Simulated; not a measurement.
Reaction (cleavage of the B–Si bond): `FB[Si](Cl)(Cl)Cl` + `C#C[SeH]` → `C#C[Se]BF` + trichlorosilane

Calculated with an electronic-structure code (gas phase, PBE0-D4/def2-TZVP geometries, no zero-point term in ΔE). CBS: MP2 limit from def2 TZ/QZ plus the TZ coupled-cluster correction, frozen cores. This one scheme is used for every species. DFT in def2-TZVPP. For Se outer-core shells are correlated without core-valence functions, which leaves a few kJ/mol of doubt a bond. Scalar relativity is left out up to krypton. One conformer a species, not always the lowest.

`FB[Si](Cl)(Cl)Cl`:

Cartesian coordinates in Å:
```
F -2.038 -0.818 -0.462
B -1.166 0.163 -0.497
Si 0.687 -0.097 0.295
Cl 0.963 -1.944 1.107
Cl 0.979 1.311 1.746
Cl 2.070 0.187 -1.182
H -1.495 1.198 -1.006
```

`C#C[SeH]`:

Cartesian coordinates in Å:
```
C -0.590 0.842 0.804
C 0.058 0.240 -0.011
Se 1.103 -0.544 -1.283
H -1.169 1.365 1.528
H 0.599 -1.904 -1.037
```

`C#C[Se]BF`:

```xyz
7

C    -1.636    0.730    1.239
C    -0.632    0.843    0.587
Se    0.891    1.109   -0.384
B     1.238   -0.710   -0.968
F     0.458   -1.712   -0.639
H    -2.525    0.619    1.814
H     2.205   -0.878   -1.649
```

`Cl[SiH](Cl)Cl`:

Z-matrix (Å, degrees):
```
Si
Cl 1 2.030
Cl 1 2.030 2 109.5
Cl 1 2.030 2 109.5 3 -120.1
H 1 1.469 2 109.4 3 120.0
```

```csv
level,ΔE (kJ/mol),difference from CCSD(T)/CBS
B97M-V,-95.8,3.3
PBE0-D4,-93.1,6.0
r2SCAN0-D4,-99.5,-0.4
B2PLYP,-98.8,0.3
PBE-QIDH,-100.4,-1.3
revPBE,-91.0,8.1
r2SCAN0,-100.2,-1.1
RPA@PBE/def2-TZVPP,-94.8,4.3
CCSD/def2-SVP,-95.4,3.7
MP2/CBS(def2),-107.7,-8.6
CCSD(T)/CBS,-99.1,0
```

Largest T1 diagnostic among the species: 0.013.

Leaving LDA and LC-ωPBE aside and taking each functional with its dispersion term where it has one, the values, not all of them listed here, spread over 10.8 kJ/mol, from PBE-QIDH to revPBE-D4. LDA lies −3.9 kJ/mol from PBE without D4. From BLYP to BHLYP (50 % exact exchange), in def2-TZVPP and without D4, ΔE moves by −4.6 kJ/mol.

CCSD(T)/CBS has its own doubt, a few kJ/mol and more with outer-core shells, so smaller differences from it don't rank the levels.

Wall-clock times of runs on species here (5 to 7 atoms): LC-wPBE/def2-TZVPP single point (3 runs), 1.2 to 3.7 s each; PBE-D4/def2-TZVPP single point (4 runs), 1.1 to 3.3 s each; CCSD(T)/def2-SVP single point (4 runs), 0.65 to 7.5 s each; r2SCAN0-D4/def2-TZVPP single point (4 runs), 2.4 to 6.5 s each; PBE0-D4/def2-TZVP relaxation (4 runs), 6.5 to 46 s each; PBE0-D4/def2-TZVP vibrational analysis (4 runs), 30 s to 2.8 min each. They ran on 2 to 4 threads of various AMD EPYC, Arm Neoverse and Intel Xeon processors (where recorded). Some hosts were shared, and the program was a development build.
